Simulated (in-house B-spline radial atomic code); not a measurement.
Whole-atom quantities along the 43-electron series, configuration [Kr] 4d7. Computed with a radial B-spline atomic code at the basis-set limit: non-relativistic Hartree-Fock, average of the configuration, point nuclei.

This level leaves out relativity, spin-orbit splitting included, which matters for heavy ions.

```json
{"ion": "W31+", "Z": "74", "E/Z² (Eh)": "-2.7012", "Σ<r²> (bohr²)": "4.2032", "n(0)/Z³ (bohr⁻³)": "0.71621", "Lamb diamagnetic shielding (ppm)": "7976.33", "repulsion over attraction": "0.11035"}
{"ion": "Re32+", "Z": "75", "E/Z² (Eh)": "-2.7101", "Σ<r²> (bohr²)": "4.0411", "n(0)/Z³ (bohr⁻³)": "0.7166", "Lamb diamagnetic shielding (ppm)": "8099.61", "repulsion over attraction": "0.10911"}
{"ion": "Os33+", "Z": "76", "E/Z² (Eh)": "-2.7189", "Σ<r²> (bohr²)": "3.8883", "n(0)/Z³ (bohr⁻³)": "0.71697", "Lamb diamagnetic shielding (ppm)": "8222.89", "repulsion over attraction": "0.10789"}
{"ion": "Ir34+", "Z": "77", "E/Z² (Eh)": "-2.7274", "Σ<r²> (bohr²)": "3.7443", "n(0)/Z³ (bohr⁻³)": "0.71734", "Lamb diamagnetic shielding (ppm)": "8346.15", "repulsion over attraction": "0.1067"}
{"ion": "Pt35+", "Z": "78", "E/Z² (Eh)": "-2.7358", "Σ<r²> (bohr²)": "3.6083", "n(0)/Z³ (bohr⁻³)": "0.7177", "Lamb diamagnetic shielding (ppm)": "8469.42", "repulsion over attraction": "0.10553"}
{"ion": "Au36+", "Z": "79", "E/Z² (Eh)": "-2.744", "Σ<r²> (bohr²)": "3.4797", "n(0)/Z³ (bohr⁻³)": "0.71805", "Lamb diamagnetic shielding (ppm)": "8592.67", "repulsion over attraction": "0.10439"}
{"ion": "Hg37+", "Z": "80", "E/Z² (Eh)": "-2.752", "Σ<r²> (bohr²)": "3.358", "n(0)/Z³ (bohr⁻³)": "0.71839", "Lamb diamagnetic shielding (ppm)": "8715.92", "repulsion over attraction": "0.10327"}
{"ion": "Tl38+", "Z": "81", "E/Z² (Eh)": "-2.7598", "Σ<r²> (bohr²)": "3.2427", "n(0)/Z³ (bohr⁻³)": "0.71873", "Lamb diamagnetic shielding (ppm)": "8839.17", "repulsion over attraction": "0.10217"}
{"ion": "Pb39+", "Z": "82", "E/Z² (Eh)": "-2.7675", "Σ<r²> (bohr²)": "3.1334", "n(0)/Z³ (bohr⁻³)": "0.71906", "Lamb diamagnetic shielding (ppm)": "8962.4", "repulsion over attraction": "0.10109"}
{"ion": "Bi40+", "Z": "83", "E/Z² (Eh)": "-2.775", "Σ<r²> (bohr²)": "3.0296", "n(0)/Z³ (bohr⁻³)": "0.71938", "Lamb diamagnetic shielding (ppm)": "9085.64", "repulsion over attraction": "0.10003"}
{"ion": "Po41+", "Z": "84", "E/Z² (Eh)": "-2.7824", "Σ<r²> (bohr²)": "2.931", "n(0)/Z³ (bohr⁻³)": "0.7197", "Lamb diamagnetic shielding (ppm)": "9208.87", "repulsion over attraction": "0.098997"}
{"ion": "At42+", "Z": "85", "E/Z² (Eh)": "-2.7896", "Σ<r²> (bohr²)": "2.8372", "n(0)/Z³ (bohr⁻³)": "0.72001", "Lamb diamagnetic shielding (ppm)": "9332.1", "repulsion over attraction": "0.09798"}
{"ion": "Rn43+", "Z": "86", "E/Z² (Eh)": "-2.7966", "Σ<r²> (bohr²)": "2.7479", "n(0)/Z³ (bohr⁻³)": "0.72031", "Lamb diamagnetic shielding (ppm)": "9455.32", "repulsion over attraction": "0.096983"}
{"ion": "Fr44+", "Z": "87", "E/Z² (Eh)": "-2.8035", "Σ<r²> (bohr²)": "2.6628", "n(0)/Z³ (bohr⁻³)": "0.72061", "Lamb diamagnetic shielding (ppm)": "9578.54", "repulsion over attraction": "0.096005"}
{"ion": "Ra45+", "Z": "88", "E/Z² (Eh)": "-2.8103", "Σ<r²> (bohr²)": "2.5817", "n(0)/Z³ (bohr⁻³)": "0.7209", "Lamb diamagnetic shielding (ppm)": "9701.76", "repulsion over attraction": "0.095045"}
{"ion": "Ac46+", "Z": "89", "E/Z² (Eh)": "-2.817", "Σ<r²> (bohr²)": "2.5042", "n(0)/Z³ (bohr⁻³)": "0.72119", "Lamb diamagnetic shielding (ppm)": "9824.97", "repulsion over attraction": "0.094104"}
{"ion": "Th47+", "Z": "90", "E/Z² (Eh)": "-2.8235", "Σ<r²> (bohr²)": "2.4303", "n(0)/Z³ (bohr⁻³)": "0.72147", "Lamb diamagnetic shielding (ppm)": "9948.18", "repulsion over attraction": "0.09318"}
{"ion": "Pa48+", "Z": "91", "E/Z² (Eh)": "-2.8299", "Σ<r²> (bohr²)": "2.3596", "n(0)/Z³ (bohr⁻³)": "0.72174", "Lamb diamagnetic shielding (ppm)": "10071.4", "repulsion over attraction": "0.092273"}
{"ion": "U49+", "Z": "92", "E/Z² (Eh)": "-2.8361", "Σ<r²> (bohr²)": "2.292", "n(0)/Z³ (bohr⁻³)": "0.72201", "Lamb diamagnetic shielding (ppm)": "10194.6", "repulsion over attraction": "0.091383"}
{"ion": "Np50+", "Z": "93", "E/Z² (Eh)": "-2.8423", "Σ<r²> (bohr²)": "2.2273", "n(0)/Z³ (bohr⁻³)": "0.72228", "Lamb diamagnetic shielding (ppm)": "10317.8", "repulsion over attraction": "0.090509"}
{"ion": "Pu51+", "Z": "94", "E/Z² (Eh)": "-2.8483", "Σ<r²> (bohr²)": "2.1654", "n(0)/Z³ (bohr⁻³)": "0.72254", "Lamb diamagnetic shielding (ppm)": "10441", "repulsion over attraction": "0.089651"}
{"ion": "Am52+", "Z": "95", "E/Z² (Eh)": "-2.8542", "Σ<r²> (bohr²)": "2.106", "n(0)/Z³ (bohr⁻³)": "0.72279", "Lamb diamagnetic shielding (ppm)": "10564.2", "repulsion over attraction": "0.088808"}
{"ion": "Cm53+", "Z": "96", "E/Z² (Eh)": "-2.86", "Σ<r²> (bohr²)": "2.049", "n(0)/Z³ (bohr⁻³)": "0.72304", "Lamb diamagnetic shielding (ppm)": "10687.4", "repulsion over attraction": "0.087981"}
{"ion": "Bk54+", "Z": "97", "E/Z² (Eh)": "-2.8657", "Σ<r²> (bohr²)": "1.9944", "n(0)/Z³ (bohr⁻³)": "0.72329", "Lamb diamagnetic shielding (ppm)": "10810.6", "repulsion over attraction": "0.087168"}
{"ion": "Cf55+", "Z": "98", "E/Z² (Eh)": "-2.8713", "Σ<r²> (bohr²)": "1.942", "n(0)/Z³ (bohr⁻³)": "0.72353", "Lamb diamagnetic shielding (ppm)": "10933.8", "repulsion over attraction": "0.086369"}
{"ion": "Es56+", "Z": "99", "E/Z² (Eh)": "-2.8768", "Σ<r²> (bohr²)": "1.8916", "n(0)/Z³ (bohr⁻³)": "0.72377", "Lamb diamagnetic shielding (ppm)": "11057", "repulsion over attraction": "0.085585"}
```

Q: With what power of Z does the column «Σ<r²> (bohr²)» change over this range?

A: A fit of the logarithm of its size against log Z from Z = 74 to 99 has slope -2.74. Unscreened non-relativistic hydrogenic orbitals would give -2.

Cost: 26 timed runs behind this took 0.04 to 0.25 s of wall time each (median 0.07 s), on one thread (processor not recorded).
